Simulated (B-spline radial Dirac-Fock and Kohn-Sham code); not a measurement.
**Rn⁶⁺: scattering cross sections and density moments**

System: Rn⁶⁺, [Xe] 4f14 5d10 6s2, inside a Watson sphere of charge -6 and radius 2.7 Å (a model of the Madelung potential; inside it an electron's potential energy is raised by 32.0 eV).

Method: relativistic Hartree-Fock (Dirac-Fock) wave functions, averaged over the configuration. Computed with a radial finite-basis atomic code.

```
Sum of ⟨r⟩                          : 36.67 bohr
Sum of ⟨r²⟩                         : 31.85 bohr²
Sum of ⟨1/r⟩                        : 696.58 per bohr
Langevin diamagnetic susceptibility : -25.2 × 10⁻⁶ cm³/mol
Lamb shielding (α²/3)Σ⟨1/r⟩         : 12360 ppm
```

Coherent scattering is the Thomson cross section weighted by f₀², without anomalous dispersion; incoherent scattering is Klein-Nishina weighted by S. The Lamb formula is the non-relativistic shielding expression. Electron correlation is left out.

```csv
hν (keV),coherent (b),incoherent (b),incoherent per electron (b)
2,3964,1.801,0.0225
5,3022,6.259,0.0782
8.0478,2236,10.42,0.130
10,1875,12.79,0.160
17.4793,1061,19.48,0.243
30,529.8,25.86,0.323
50,254.4,30.59,0.382
1000,1.187,16.70,0.209
```

Incoherent scattering overtakes coherent scattering between 50 and 1000 keV.
